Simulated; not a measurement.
Calculated with an electronic-structure code (gas phase, PBE0-D4/def2-TZVP geometries, no zero-point term in ΔE). CBS: MP2 limit from def2 TZ/QZ plus the TZ coupled-cluster correction, frozen cores. This one scheme is used for every species. Functionals use def2-TZVPP. For Br, Ge outer-core shells are correlated without core-valence functions, which leaves a few kJ/mol of doubt a bond. Scalar relativity is left out up to krypton. Each species was taken in one conformer, which may not be the lowest.

Reaction (ligand exchange at a Ge–O bond): `C[O][Ge]([F])([F])[F]` + HBr → `[F][Ge]([F])([F])[Br]` + CH₃OH

`C[O][Ge]([F])([F])[F]`:

Cartesian coordinates in Å:
```
C -0.407 -1.161 -0.726
O 0.624 -0.189 -0.575
Ge 0.476 1.066 0.598
F -0.883 2.059 0.327
F 1.866 2.035 0.536
F 0.312 0.461 2.185
H -0.080 -1.842 -1.512
H -1.350 -0.699 -1.028
H -0.558 -1.730 0.195
```

HBr:

Cartesian coordinates in Å:
```
Br -0.523 -0.047 0.478
H 0.523 0.047 -0.478
```

`[F][Ge]([F])([F])[Br]`:

Z-matrix (Å, degrees):
```
Ge
F 1 1.701
F 1 1.701 2 107.2
Br 1 2.237 2 111.7 3 122.6
F 1 1.701 2 107.2 3 -114.8
```

CH₃OH:

Cartesian coordinates in Å:
```
C 0.016 0.351 -0.055
O 0.383 -1.002 -0.197
H 0.693 0.934 -0.681
H 0.119 0.706 0.978
H -1.010 0.544 -0.392
H -0.200 -1.534 0.348
```

Task: Is it downhill or uphill in electronic energy at CCSD(T)/CBS, and by how much? (Best estimate.)

Result: The calculation gave: Downhill: ΔE = -27.4 kJ/mol.

Task: What do these levels give: r2SCAN-D4, ωB97M-V, PBE-QIDH, PBE, CAM-B3LYP, CCSD/def2-TZVPP? (An estimate is asked.)

Result: the program gave: r2SCAN-D4 -32.1, ωB97M-V -31.3, PBE-QIDH -31.9, PBE -39.3, CAM-B3LYP -27.0, CCSD/def2-TZVPP -22.4 kJ/mol.

Largest T1 diagnostic among the species: 0.012.

At CCSD(T), def2-SVP lies +13.4 kJ/mol from the extrapolated value and def2-TZVPP +5.0 kJ/mol. From BLYP to BHLYP (50 % exact exchange), in def2-TZVPP and without D4, ΔE moves by +3.5 kJ/mol. Leaving LDA and LC-ωPBE aside and taking each functional with its dispersion term where it has one, the values, not all of them listed here, spread over 12.2 kJ/mol, from PBE-D4 to CAM-B3LYP-D4. LDA lies +6.7 kJ/mol from PBE without D4.

Wall-clock times of runs on species here (2 to 9 atoms): PBE-D4/def2-TZVPP single point (4 runs), 0.55 to 17 s each; CCSD(T)/def2-SVP single point (4 runs), 0.45 to 39 s each; B97M-V/def2-TZVPP single point (4 runs), 1.4 to 41 s each; PBE0-D4/def2-TZVP vibrational analysis (3 runs), 3.5 to 55 s each. They ran on 2 to 4 threads of AMD EPYC 7R13 or Arm Neoverse V1 (where recorded). Some hosts were shared with other jobs. The program was a development build.
